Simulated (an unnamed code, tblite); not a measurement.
Removing and adding an electron: TiCp(OEt)3 (C11H20O3Ti). Total charge 0; singlet. Geometry: PBE-D4/def2-SVP. The unnamed code, gas phase; energy differences of separate SCF runs; the oxidised species was run as a doublet alone; the reduced species was run as a doublet alone.

```tsv
atom	x (Å)	y (Å)	z (Å)
Ti1	-0.066	0.117	-0.465
C2	-1.002	0.018	-2.684
C3	-1.398	-1.161	-1.990
C4	-0.225	-1.931	-1.724
C5	0.894	-1.222	-2.241
C6	0.413	-0.010	-2.827
H7	-1.663	0.839	-2.983
H8	-2.423	-1.419	-1.695
H9	-0.190	-2.889	-1.190
H10	1.944	-1.531	-2.168
H11	1.029	0.773	-3.286
O12	-1.348	1.397	-0.202
C13	-1.326	2.427	0.761
C14	-1.867	1.963	2.111
H15	-0.284	2.812	0.885
H16	-1.940	3.278	0.378
H17	-1.872	2.798	2.841
H18	-2.904	1.584	2.006
H19	-1.239	1.144	2.516
O20	1.476	1.027	-0.245
C21	2.776	1.345	-0.645
C22	3.813	0.526	0.118
H23	2.894	1.181	-1.745
H24	2.950	2.434	-0.471
H25	4.841	0.807	-0.188
H26	3.713	0.691	1.209
H27	3.674	-0.558	-0.075
O28	-0.138	-0.919	1.018
C29	-0.587	-2.063	1.681
C30	-2.105	-2.089	1.841
H31	-0.249	-2.979	1.134
H32	-0.099	-2.107	2.685
H33	-2.428	-2.997	2.391
H34	-2.457	-1.198	2.399
H35	-2.606	-2.087	0.850
```

The xTB rows come from tblite. Correlated methods freeze 19 core orbitals; core or outer-core shells of Ti are correlated, in sets that lack core-valence functions. Single mean-field runs in def2-TZVP are fitted with def2-universal-jkfit. HOMO above LUMO, or a gap near zero within one spin, warns that the state may not be the lowest or that an electron is smeared out.

Question: Estimate orbital energies and vertical ionisation energies and electron affinities at: GFN1-xTB; GFN2-xTB; PBE-D4/def2-TZVP; PBE0-D4/def2-TZVP; B2PLYP/def2-TZVP.

Answer: 
```tsv
level	−HOMO (eV)	vertical IE (eV)	−LUMO (eV)	vertical EA (eV)	HOMO–LUMO gap (eV)	IE − EA (eV)	remarks
GFN1-xTB	10.96	13.36	8.57	5.95	2.39	7.41	–
GFN2-xTB	9.72	12.13	6.84	4.09	2.89	8.03	–
PBE-D4/def2-TZVP	5.52	7.81	1.92	-0.53	3.61	8.33	HOMO above zero (-1 doublet), gap within one spin near zero (+1 doublet)
PBE0-D4/def2-TZVP	6.73	8.22	0.92	-0.16	5.81	8.38	HOMO above zero (-1 doublet)
B2PLYP/def2-TZVP	–	8.20	–	-0.57	–	8.77	test for broken spin undecided (singlet)
```

   A HOMO above zero means that the electron is unbound at that level or that self-interaction error raises the level; the energy of removing that electron tells which. Raw xTB energy differences between charge states are shifted by several eV; the methods need an empirical correction for them. Sets without diffuse functions give affinities that are too small. A negative affinity means that the extra electron isn't bound; its size then hangs on the basis.

Time and hardware: AMD EPYC 7R13, plus one NVIDIA H100 GPU. PBE-D4/def2-TZVP single point in the unnamed code (3 runs), 8 to 23 s each on one NVIDIA H100 GPU, with 2 threads; PBE0-D4/def2-TZVP single point in the unnamed code (3 runs), 10 to 28 s each on one NVIDIA H100 GPU, with 2 threads. The hosts and some GPUs were shared, and the unnamed code was a development build.
